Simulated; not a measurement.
`C[SiH](Cl)B[SiH3]` + `CC(=O)[SiH3]` → `CC(=O)[SiH2][SiH3]` + `B[SiH](C)Cl`  (formal exchange of groups at the Si–B bond)

Program: an electronic-structure code. Geometries: PBE0-D4/def2-TZVP. ΔE: electronic, gas phase. CCSD(T)/CBS is the MP2 limit (def2-TZVPP, def2-QZVPP) plus CCSD(T) − MP2 in def2-TZVPP, frozen cores. Functionals use def2-TZVPP. HSE06 is defined as in plane-wave codes. One conformer a species, not always the lowest.

**Question.** Is it downhill or uphill in electronic energy at CCSD(T)/CBS, and by how much? (Estimate.)

**Answer.** Computed: Downhill: ΔE = -2.9 kcal/mol.

**Question.** What do these levels give: PBE0-D4, r2SCAN0-D4, B2PLYP, PBE0, r2SCAN0, HSE06, BHLYP, LC-ωPBE, HF/def2-SVP, HF/def2-TZVPP, MP2/def2-TZVPP, CCSD/CBS(def2)? (Best estimate.)

**Answer.** Computed: PBE0-D4 -3.6, r2SCAN0-D4 -3.4, B2PLYP -3.2, PBE0 -3.7, r2SCAN0 -3.5, HSE06 -3.7, BHLYP -3.0, LC-ωPBE -3.0, HF/def2-SVP -1.8, HF/def2-TZVPP -2.7, MP2/def2-TZVPP -3.2, CCSD/CBS(def2) -2.7 kcal/mol.

Largest T1 diagnostic among the species: 0.015.

At CCSD(T), def2-SVP lies +1.5 kcal/mol from the extrapolated value and def2-TZVPP +0.1 kcal/mol. Leaving LDA and LC-ωPBE aside and taking each functional with its dispersion term where it has one, the values, not all of them listed here, spread over 1.2 kcal/mol, from revPBE-D4 to ωB97M-V. LDA lies +0.8 kcal/mol from PBE without D4.

Wall-clock times of runs on species here (10 to 13 atoms): revPBE-D4/def2-TZVPP single point (4 runs), 1.2 to 3 s each; CCSD(T)/def2-SVP single point (4 runs), 2 to 7 s each; wB97M-V/def2-TZVPP single point (4 runs), 6.5 to 19 s each; PBE0-D4/def2-TZVP vibrational analysis (4 runs), 74 s to 4 min each. They ran on 2 to 4 threads of various Arm Neoverse and Intel Xeon processors. The hosts were shared, and the program was a development build.
